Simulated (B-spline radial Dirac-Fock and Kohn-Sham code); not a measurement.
**X-ray emission lines of Bk⁴⁹⁺**

System: berkelium as Bk⁴⁹⁺ in the configuration [Kr] 4d10 4f2.

These are calculated numbers from a B-spline atomic structure program; the model is Dirac-Fock ΔSCF + Breit + QED. A line energy is the difference of two single-hole energies; the list is a selection of electric-dipole transitions between resolved j subshells. Correlation energy is missing from these numbers.

```
 line  energy (keV)  wavelength (Å)
 Kβ2'       130.620        0.094920
Kβ2''       130.254        0.095187
  Kβ1       126.627        0.097913
  Kβ3       125.445        0.098835
  Kα1       112.120         0.11058
  Kα2       107.184         0.11567
  Lγ3        24.332         0.50955
  Lγ2        23.965         0.51735
  Lγ1        23.724         0.52260
  Lγ5        22.885         0.54176
  Lβ3        20.339         0.60960
  Lβ1        20.057         0.61817
  Lβ4        19.157         0.64721
  Lβ2        18.858         0.65745
 Lβ15        18.788         0.65991
  Lβ6        17.949         0.69076
   Lη        17.860         0.69420
  Lα1        15.350         0.80770
  Lα2        15.120         0.81998
   Lℓ        12.924         0.95936
```
